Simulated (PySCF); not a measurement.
Match the calculated data to a structure.

All candidates are C4H5ClN2Si.

- Triplet: lowest triplet excitation (Tamm–Dancoff): 2.97 eV [TDA PBE0/def2-SVPD]
- NMR, other nuclei: isotropic shieldings of nuclei other than C and H, by class: -106 (1 N), -71 (1 N), 378 (1 Si), 1001 (1 Cl) ppm [GIAO PBE0/pcSseg-1]
- 13C NMR: chemical shifts (computed TMS as zero) by class: 172.7 (1 C), 169.4 (1 C), 122.2 (1 C), 120.9 (1 C) ppm [GIAO PBE0/pcSseg-1]
- UV, strongest line: among the 8 lowest singlet transitions: S2 at 5.15 eV (241 nm, f = 0.265) [TDDFT PBE0/def2-SVPD]
- Rotational structure: rotational constants A, B, C: 1.484, 1.151, 0.728 GHz [GFN2-xTB]
- Polarisability: 98.6 au [PBE0/def2-SVPD]
- UV, first state: lowest singlet excitation: 3.77 eV (329 nm, f = 0.002) [TDDFT PBE0/def2-SVPD]
- 1H NMR: chemical shifts (computed TMS as zero) by class: 11.76 (1 H), 8.56 (1 H), 6.09 (1 H), 5.38 (2 H) ppm [GIAO PBE0/pcSseg-1]

Gas-phase values; electronic properties from PySCF, density fitting. Levels stand in brackets. One conformer (not necessarily the lowest) at the GFN2-xTB geometry, without solvent, vibrations or thermal averaging. Each NMR value is the plain mean over a class of atoms that symmetry, rotation or inversion makes alike.

Question: Which candidate is it?
A. `[H]/N=C\C(=C\C#N)[SiH2]Cl`
B. `N#CC[SiH](Cl)CC#N`
C. `N#C[SiH](C#N)CCCl`

Answer: A. It is `[H]/N=C\C(=C\C#N)[SiH2]Cl`. Numbering: `[H]/[N:6]=[CH:5]\[C:4](=[CH:3]\[C:2]#[N:1])[SiH2:7][Cl:8]`. Its formula, C4H5ClN2Si, gives 4 degrees of unsaturation: 0 rings and 4 π bonds in the structure found. 4 carbons fall into 4 classes; from least to most shielded: imine carbon [C5] (172.7 ppm), fully substituted alkene carbon [C4] (169.4 ppm), nitrile carbon [C2] (122.2 ppm), alkene CH carbon [C3] (120.9 ppm). Hydrogen classes from least to most shielded: 1 H on an imine nitrogen, N6 (11.76 ppm), 1 H on an imine carbon, C5 (8.56 ppm), 1 H on an alkene CH carbon, C3 (6.09 ppm), 2 H on a chlorine-bound silicon, Si7 (5.38 ppm, a mean of values up to 0.5 ppm apart in this geometry). The other shieldings belong to: -106 ppm, imine nitrogen [N6]; -71 ppm, nitrile nitrogen [N1]; 378 ppm, chlorine-bound silicon [Si7]; 1001 ppm, silicon-bound chlorine [Cl8]. S1 is mainly HOMO→LUMO (weight 0.91); the largest Löwdin shares of the orbital it empties are 0.56 on the imine nitrogen, 0.11 on the imine carbon, 0.10 on the fully substituted alkene carbon and 0.07 on the N–H hydrogen, of the orbital it fills 0.24 on the fully substituted alkene carbon, 0.22 on the alkene CH carbon, 0.12 on the imine nitrogen and 0.11 on the nitrile nitrogen. The optimised geometry has point group C1 and is an asymmetric top.

The others, at the same levels:
- `N#CC[SiH](Cl)CC#N` fails: it has 2 carbon classes against 4; its computed 13C shifts are 119.1 (2 C), 4.6 (2 C) ppm, 1H shifts are 5.32 (1 H), 2.24 (2 H), 2.07 (2 H) ppm and rotational constant A is 1.652 GHz (against 1.484 GHz).
- `N#C[SiH](C#N)CCCl` fails: it has 3 carbon classes against 4; its computed 13C shifts are 120.4 (2 C), 47.4 (1 C), 23.2 (1 C) ppm, 1H shifts are 5.04 (1 H), 4.08 (2 H), 1.77 (2 H) ppm and rotational constant A is 2.189 GHz (against 1.484 GHz).

Each candidate is one conformer, not necessarily the lowest. Dipoles, sizes and rotational constants follow the conformer. The torsions of the flexible species, by atom-mapped SMILES:
- `[H]/[N:6]=[CH:5]\[C:4](=[CH:3]\[C:2]#[N:1])[SiH2:7][Cl:8]`: C3–C4–C5–N6 -39°, C3–C4–Si7–Cl8 -86°
- `[N:1]#[C:2][CH2:3][SiH:4]([Cl:5])[CH2:6][C:7]#[N:8]`: C2–C3–Si4–Cl5 65°, C3–Si4–C6–C7 -60°
- `[N:1]#[C:2][SiH:3]([C:4]#[N:5])[CH2:6][CH2:7][Cl:8]`: C2–Si3–C6–C7 47°, Si3–C6–C7–Cl8 50°

Time and hardware: 6 timed runs behind this (inputs of 13 atoms) took 29 s to 1.7 min of wall time each (median 55 s), on one thread of various Arm Neoverse and Intel Xeon processors. Among them: PBE0/pcSseg-1 NMR shielding (3 runs), 29 to 59 s each; TDDFT PBE0/def2-SVPD, 70 s. This isn't a like-for-like benchmark. The hosts were shared, so the times are rough.
